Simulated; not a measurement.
`COB(N)O` + `[OH][GaH][Br]` → `COB(N)Br` + `[OH][GaH][OH]`  (redistribution)

Isolated molecules relaxed with PBE0-D4/def2-TZVP; ΔE leaves out vibrations. CCSD(T)/CBS adds triple-zeta CCSD(T) − MP2 to the extrapolated MP2 energy (def2 sets, frozen cores). For Br, Ga outer-core shells are correlated without core-valence functions, which leaves a few kJ/mol of doubt a bond. Scalar relativity is left out up to krypton. One conformer a species, not always the lowest.

| species | MP2/def2-TZVPP energy (Eh) |
| --- | --- |
| `COB(N)O` | -271.44682 |
| `[OH][GaH][Br]` | -4572.56269 |
| `COB(N)Br` | -2768.40373 |
| `[OH][GaH][OH]` | -2075.56934 |

Problem. Work out ΔE.

Solution. ΔE = (-2768.40373) + (-2075.56934) − (-271.44682) − (-4572.56269) = 0.03644 Eh = +0.99 eV. CCSD(T)/CBS gives +1.04 eV.

Largest T1 diagnostic among the species: 0.015.

In def2-TZVPP, CCSD(T) changes the Hartree–Fock value by −0.28 eV (the triples alone add −0.04 eV) and MP2 changes it by −0.34 eV. From PBE to PBE0 (25 % exact exchange), in def2-TZVPP and without D4, ΔE moves by +0.08 eV.

Wall-clock times of runs on species here (5 to 11 atoms): PBE0-D4/def2-TZVPP single point (4 runs), 1.1 to 4.9 s each; PBE0-D4/def2-TZVP vibrational analysis (3 runs), 31 s to 2 min each. They ran on 2 to 4 threads of AMD EPYC 7R13 or Arm Neoverse V1 (where recorded). Some hosts were shared, and the program was a development build.
